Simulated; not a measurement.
Ideal-gas functions of CH$_{3}$BrClInO, SMILES `C[O][In]([Cl])[Br]` at 298.15 K and 1 bar, from a frequency run at PBE0-D4/def2-TZVP.

Molar mass 261.21 g/mol, point group C1 (symmetry number 1), electronic degeneracy 1, moments of inertia 308.355, 492.075, 797.203 u Å². Harmonic wavenumbers (cm⁻¹, unscaled): 28, 67, 74, 79, 117, 240, 254, 382, 559, 1102, 1169, 1196, 1476, 1489, 1498, 3003, 3068, 3084.

Use S(trans) = R[1.5 ln M + 2.5 ln T − 1.1517]; rotational temperatures θ = 24.2544 K / I; S(rot) = R[ln(√π/σ · √(T³/θAθBθC)) + 1.5]; for each mode x = 1.438777 ν̃/T, S = R[x/(eˣ − 1) − ln(1 − e⁻ˣ)] and H = RT x/(eˣ − 1); 1 cm⁻¹ = 0.0119627 kJ/mol; R = 8.31446 J/(mol·K).

Q: By hand: the entropy, in J/(mol·K).

A: Translation 178.3. Rotation: θ = 0.0787, 0.0493, 0.0304 K, giving 125.9. Vibration, mode by mode: 24.96, 17.74, 16.92, 16.38, 13.18, 7.54, 7.12, 4.31, 2.20, 0.26, 0.20, 0.18, 0.05, 0.05, 0.05, 0.00, 0.00, 0.00, in all 111.2. Electronic 0.0. Sum 415.4 J/(mol·K).

Q: By hand: H − E and G − E in kJ/mol, counted from the electronic energy.

A: Zero-point energy ½ × 18885 × 0.0119627 = 113.0; thermal vibration 14.5; translation, rotation and pV give 4 RT = 9.9. H − E = 137.4 kJ/mol, and G − E = 137.4 − 298.15 × 415.4/1000 = 13.5 kJ/mol.

Vibration gives 27 % of the entropy, 89.2 J/(mol·K) of it from the modes under 150 cm⁻¹: soft modes count most, and the harmonic formula is weakest for them. The sum counts one conformer and one mirror image; others add a mixing term.

Wall-clock times of runs on this molecule (8 atoms): PBE0-D4/def2-TZVP relaxation, 32 s; PBE0-D4/def2-TZVP vibrational analysis, 2.2 min. They ran on one NVIDIA H100 GPU, with 2 threads of AMD EPYC 7R13. The hosts and some GPUs were shared, and the program was a development build.
